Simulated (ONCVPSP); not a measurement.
## LDA (Perdew-Wang 92) ONCV dataset for zinc (Zn), scalar-relativistic all-electron reference.

Input for ONCVPSP 4.0.1:

```
# ATOM AND REFERENCE CONFIGURATION
# atsym  z   nc   nv     iexc    psfile
  Zn 30.00    3    4  -001012      upf
#
#   n    l    f
    1    0    2.00
    2    0    2.00
    2    1    6.00
    3    0    2.00
    3    1    6.00
    3    2   10.00
    4    0    2.00
#
# PSEUDOPOTENTIAL AND OPTIMIZATION
# lmax
    2
#
#   l,   rc,      ep,       ncon, nbas, qcut
    0    0.40    0.00    4    7   24.10
    1    0.65    0.00    3    6   10.50
    2    0.70    0.00    3    6   12.70
#
# LOCAL POTENTIAL
# lloc, lpopt,  rc(5),   dvloc0
    4    4    0.35    1.00
#
# VANDERBILT-KLEINMAN-BYLANDER PROJECTORs
# l, nproj, debl
    0    3    0.40
    1    1    0.40
    2    2    0.80
#
# MODEL CORE CHARGE
# icmod, fcfact, rcfact
    3    4.75    1.70
#
# LOG DERIVATIVE ANALYSIS
# epsh1, epsh2, depsh
   -6.00    5.00    0.04
#
# OUTPUT GRID
# rlmax, drl
    6.00    0.01
#
# TEST CONFIGURATIONS
# ncnf
    4
# nvcnf
#   n    l    f
    4
    3    0    2.00
    3    1    6.00
    3    2   10.00
    4    0    1.00
#
    4
    3    0    2.00
    3    1    6.00
    3    2   10.00
    4    0    0.00
#
    4
    3    0    2.00
    3    1    6.00
    3    2    9.00
    4    0    0.00
#
    4
    3    0    2.00
    3    1    5.00
    3    2   10.00
    4    0    2.00
#
```

Command:

```bash
oncvpsp.x < Zn.dat > Zn.out
```

The program printed (shortened: citation, most of the input echo, consistency checks and plot data are left out):

```
ONCVPSP  (Optimized Norm-Conservinng Vanderbilt PSeudopotential)
scalar-relativistic version 4.0.1

#   n    l    f        energy (Ha)
    1    0    2.00    -3.4938345E+02
    2    0    2.00    -4.2488552E+01
    2    1    6.00    -3.6876196E+01
    3    0    2.00    -4.7269578E+00
    3    1    6.00    -3.0598744E+00
    3    2   10.00    -3.8309772E-01
    4    0    2.00    -2.2856357E-01

Reference configufation results
  iterations    31
  all-electron total energy (Ha)   -1.79332020D+03

Begin loop to  construct optimized pseudo wave functions
and semi-local pseudopoentials for all angular momenta

   Wellstate for l =  0  n =  5
     eigenvalue =   0.1714
     asymptotic potential =   0.6714
     half-point radius =  9.3147

Calculating optimized projector #   1

 for l=   0

    Fraction of norm inside rc  0.100805
    Optimizing pswf for qcut=  24.15 a_B^-1,  ecut= 291.63 Ha

optimize: ERROR ps0norm > uunorm, code will stop
```

The run stopped because the continuity conditions at rc already need more norm inside rc than the all-electron wave has, so norm conservation cannot be met.

The run took about 0.24 s on one core of a shared server CPU.
